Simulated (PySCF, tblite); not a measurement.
Isomers of C5H10O2Si2. Computed with GFN2-xTB (tblite): harmonic, unscaled wavenumbers at the GFN2-xTB geometry, gas phase. The method is semi-empirical: single wavenumbers can be off by several per cent or more. Modes of hydrogen on silicon can be 10 to 20 % off. One conformer each.

Electronic energies: PBE0/pcSseg-1 single points on the GFN2-xTB geometries (PySCF, gas phase).

```tsv
SMILES	electronic energy, lowest = 0 (kJ/mol)
O=CC1=C(CCO)[SiH2][SiH2]1	253.4
C=C(C)[Si@@H]1C[SiH2]C(=O)O1	0.0
C=C1[SiH2]O[SiH2]C=C[C@H]1O	35.4
CC(=O)[C@@]1([SiH3])C=CO[SiH2]1	95.5
O=C=C(C=O)[C@H]([SiH3])C[SiH3]	239.7
O=C(O)C1=C(C[SiH3])C[SiH2]1	133.4
O=C1[SiH2]O[SiH2][C@@H]1C1CC1	29.9
```

**Question.** How do GFN2-xTB zero-point energies change the relative energies?

**Answer.** 
| SMILES | ZPE (kJ/mol) | of it from modes above 1550 cm⁻¹ | electronic (kJ/mol) | with ZPE, lowest = 0 (kJ/mol) | lowest mode (cm⁻¹) | rings |
| --- | --- | --- | --- | --- | --- | --- |
| C=C(C)[Si@@H]1C[SiH2]C(=O)O1 | 352.6 | 188.6 | 0.0 | 0.0 | 27 | 1 |
| O=C1[SiH2]O[SiH2][C@@H]1C1CC1 | 353.9 | 175.5 | 29.9 | 31.2 | 37 | 2 |
| C=C1[SiH2]O[SiH2]C=C[C@H]1O | 348.0 | 185.6 | 35.4 | 30.7 | 44 | 1 |
| CC(=O)[C@@]1([SiH3])C=CO[SiH2]1 | 341.7 | 180.4 | 95.5 | 84.7 | 66 | 1 |
| O=C(O)C1=C(C[SiH3])C[SiH2]1 | 339.1 | 180.1 | 133.4 | 119.9 | 42 | 1 |
| O=C=C(C=O)[C@H]([SiH3])C[SiH3] | 329.6 | 174.7 | 239.7 | 216.7 | 29 | 0 |
| O=CC1=C(CCO)[SiH2][SiH2]1 | 343.0 | 180.2 | 253.4 | 243.7 | 16i | 1 |

The zero-point energies span 24.3 kJ/mol, from `O=C=C(C=O)[C@H]([SiH3])C[SiH3]` to `O=C1[SiH2]O[SiH2][C@@H]1C1CC1`. Slightly imaginary modes are left out of the zero-point energy: `O=CC1=C(CCO)[SiH2][SiH2]1` 15.5i cm⁻¹. The lowest isomer stays, but the order above it changes.

**Question.** And how do the electronic energies of GFN2-xTB itself compare?

**Answer.** `C=C(C)[Si@@H]1C[SiH2]C(=O)O1` 141.5; `O=C1[SiH2]O[SiH2][C@@H]1C1CC1` 0.0; `C=C1[SiH2]O[SiH2]C=C[C@H]1O` 42.8; `CC(=O)[C@@]1([SiH3])C=CO[SiH2]1` 79.5; `O=C(O)C1=C(C[SiH3])C[SiH2]1` 223.1; `O=C=C(C=O)[C@H]([SiH3])C[SiH3]` 287.7; `O=CC1=C(CCO)[SiH2][SiH2]1` 388.0 kJ/mol, lowest = 0. Against the energies above, taken from the same isomer `C=C(C)[Si@@H]1C[SiH2]C(=O)O1`, the largest difference is 171.4 kJ/mol.

**Question.** What do entropy and thermal enthalpy add at 298.15 K and 1 bar (rigid rotor, harmonic oscillator, one conformer each)?

**Answer.** 
```json
{"SMILES": "C=C(C)[Si@@H]1C[SiH2]C(=O)O1", "point group": "C1", "symmetry number": "1", "S (J/(mol K))": "456.6", "H − H(0) (kJ/mol)": "33.58", "ZPE + H − H(0) − TS (kJ/mol)": "250.1"}
{"SMILES": "O=C1[SiH2]O[SiH2][C@@H]1C1CC1", "point group": "C1", "symmetry number": "1", "S (J/(mol K))": "427.7", "H − H(0) (kJ/mol)": "30.58", "ZPE + H − H(0) − TS (kJ/mol)": "257.0"}
{"SMILES": "C=C1[SiH2]O[SiH2]C=C[C@H]1O", "point group": "C1", "symmetry number": "1", "S (J/(mol K))": "429.1", "H − H(0) (kJ/mol)": "31.82", "ZPE + H − H(0) − TS (kJ/mol)": "251.9"}
{"SMILES": "CC(=O)[C@@]1([SiH3])C=CO[SiH2]1", "point group": "C1", "symmetry number": "1", "S (J/(mol K))": "437.9", "H − H(0) (kJ/mol)": "32.91", "ZPE + H − H(0) − TS (kJ/mol)": "244.1"}
{"SMILES": "O=C(O)C1=C(C[SiH3])C[SiH2]1", "point group": "C1", "symmetry number": "1", "S (J/(mol K))": "450.0", "H − H(0) (kJ/mol)": "33.44", "ZPE + H − H(0) − TS (kJ/mol)": "238.3"}
{"SMILES": "O=C=C(C=O)[C@H]([SiH3])C[SiH3]", "point group": "C1", "symmetry number": "1", "S (J/(mol K))": "474.4", "H − H(0) (kJ/mol)": "36.16", "ZPE + H − H(0) − TS (kJ/mol)": "224.3"}
```

Not tabulated: `O=CC1=C(CCO)[SiH2][SiH2]1` (lowest mode only 16i cm⁻¹).

Wall-clock times with 19 atoms in the input: PBE0/pcSseg-1 NMR shielding in PySCF (7 runs), 31 s to 2.1 min each. They ran on one thread of various Arm Neoverse and Intel Xeon processors. Each time covers all that its run computed. The hosts were shared with other jobs.
